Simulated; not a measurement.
Reactions of CH₆NOSb, SMILES `[NH2][SbH][CH2]O`.

Calculated with an electronic-structure code (gas phase, PBE0-D4/def2-TZVP geometries, no zero-point term in ΔE). CBS: MP2 limit from def2 TZ/QZ plus the TZ coupled-cluster correction, frozen cores. This one scheme is used for every species, atoms too. No spin–orbit coupling; open shells (•) take unrestricted orbitals. Spin–orbit coupling would lower the free atoms: a little for C, O. def2 core potentials past Kr. For Sb, Sn, Te outer-core shells are correlated without core-valence functions, so the limit isn't a true one: a few kJ/mol of doubt a bond, and 10 to 20 or more in all where bonds break to atoms. One conformer a species, not always the lowest.

```csv
reaction,CCSD/CBS(def2) (kJ/mol),HF/CBS(def2) (kJ/mol)
`[NH2][SbH][CH2]O` + `[OH][SnH3]` → `OC[O][SnH3]` + `[NH2][SbH2]`,26,4
`[NH2][SbH][CH2]O` + H₂O → `[NH2][SbH][OH]` + CH₃OH,-46,-65
`[NH2][SbH][CH2]O` + CH₄ → `[CH3][SbH][NH2]` + CH₃OH,-6,-13
`[NH2][SbH][CH2]O` → C• + 6 H• + N• + O• + Sb•,3165,2084
`[NH2][SbH][CH2]O` + NH₃ → `[NH2][SbH][NH2]` + CH₃OH,-18,-31
`[NH2][SbH][CH2]O` + H₂Te → `OC[TeH]` + `[NH2][SbH2]`,8,6
`[NH2][SbH][CH2]O` + H₂S → `[NH2][SbH][SH]` + CH₃OH,-85,-96
`[NH2][SbH][CH2]O` + H₂ → `[CH3][SbH][NH2]` + H₂O,-137,-141
`[NH2][SbH][CH2]O` + H₂ → `[NH2][SbH2]` + CH₃OH,-48,-78
`[NH2][SbH][CH2]O` + CH₄ → `[CH3][SbH][CH2]O` + NH₃,10,21
```

(1) Give the CCSD(T)/CBS values in the same order. (Best estimate.)

Largest T1 diagnostic: 0.014, for `[NH2][SbH][OH]`.

## Answers

(1) The program gave: 28, -45, -5, 3224, -17, 6, -85, -133, -41, 9 kJ/mol.

Wall times of runs on species here (2 to 11 atoms): PBE0-D4/def2-TZVP relaxation (17 runs), 0.15 to 40 s each; PBE0-D4/def2-TZVP vibrational analysis (14 runs), 0.15 s to 2.1 min each. They ran on 2 to 4 threads of various AMD EPYC, Arm Neoverse and Intel Xeon processors (where recorded). Some hosts were shared with other jobs. The program was a development build.
